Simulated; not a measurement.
## Worked example: C3H10AlN + C2H8OSi → C3H9AlO + C2H9NSi

Gas-phase species: C3H10AlN `C[CH](C)[AlH][NH2]`, singlet; C2H8OSi `CC[SiH2]O`, singlet; C3H9AlO `C[CH](C)[AlH][OH]`, singlet; C2H9NSi `CC[SiH2]N`, singlet. The partners trade NH2 for OH: Al–NH2 and Si–OH bonds give way to Al–OH and Si–NH2.

Shapes, held fixed at every level: PBE0-D4/def2-TZVP. Flexible molecules stand in one conformer, not always the lowest. Programs: an electronic-structure code. The zero-point and thermal change to 298 K, harmonic and unscaled (PBE0-D4/def2-TZVP), is -0.4 kJ/mol.

At CCSD(T)/CBS estimate; 1 Eh = 2625.50 kJ/mol:

```
 species  energy (Eh)
C3H10AlN  -416.934495
 C2H8OSi  -445.225896
 C3H9AlO  -436.821316
 C2H9NSi  -425.338987
```

**Question.** Work out ΔH(298 K) of the reaction at this level.

**Answer.** 
1. Products less reactants: (-436.821316) + (-425.338987) − [(-416.934495) + (-445.225896)] = 0.000088 Eh = +0.2 kJ/mol.
2. With the thermal change: +0.2 + (-0.4) = -0.2 kJ/mol.

Other levels give -0.5 (wB97X-V/def2-TZVPP) to +0.6 kJ/mol (r2SCAN-D4/def2-TZVPP). No measured value is set beside it here. The CBS estimate extrapolates MP2 from def2-TZVPP and def2-QZVPP and adds CCSD(T) − MP2 in the triple-zeta set, cores frozen. The levels disagree on the sign, so it isn't settled. That is about zero within the method's error.

Timing: 32 timed runs behind this (inputs of 12 to 15 atoms) took 1.8 s to 3.3 min of wall time each (median 10 s), on 2 to 4 threads of various AMD EPYC, Arm Neoverse and Intel Xeon processors, plus one NVIDIA H100 GPU for 8 of the runs. The hosts and some GPUs were shared, and the program was a development build.
